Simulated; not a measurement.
Species: Cm II. Configuration: [Rn] 5f7 7s2. Method: Dirac Kohn-Sham, LDA (Slater exchange, Perdew-Wang correlation), spin-unpolarised, spherical densities, point nucleus; open shells are shared between the two j in proportion to 2j + 1; computed with a radial shooting solver on a logarithmic mesh with Libxc functionals.

Spin-orbit splittings of the eigenvalues, e(l+1/2) - e(l-1/2), with zeta = 2 splitting/(2l+1) and mean radii in bohr:

| shell | occ. | splitting (eV) | zeta (eV) | <r> j=l-1/2 | <r> j=l+1/2 |
|---|---|---|---|---|---|
| 2p | 6 | 4740 | 3160 | 0.04255 | 0.05335 |
| 3p | 6 | 1104 | 736.2 | 0.1292 | 0.1486 |
| 3d | 10 | 218.4 | 87.35 | 0.1278 | 0.1334 |
| 4p | 6 | 294.4 | 196.2 | 0.2962 | 0.3340 |
| 4d | 10 | 53.27 | 21.31 | 0.3289 | 0.3399 |
| 4f | 14 | 14.39 | 4.111 | 0.3251 | 0.3304 |
| 5p | 6 | 73.81 | 49.21 | 0.6345 | 0.7148 |
| 5d | 10 | 11.00 | 4.401 | 0.7895 | 0.8174 |
| 5f | 7 | 1.409 | 0.4025 | 1.205 | 1.242 |
| 6p | 6 | 12.08 | 8.054 | 1.496 | 1.745 |

The calculation behind this took 0.22 s of wall time on one thread (processor not recorded).
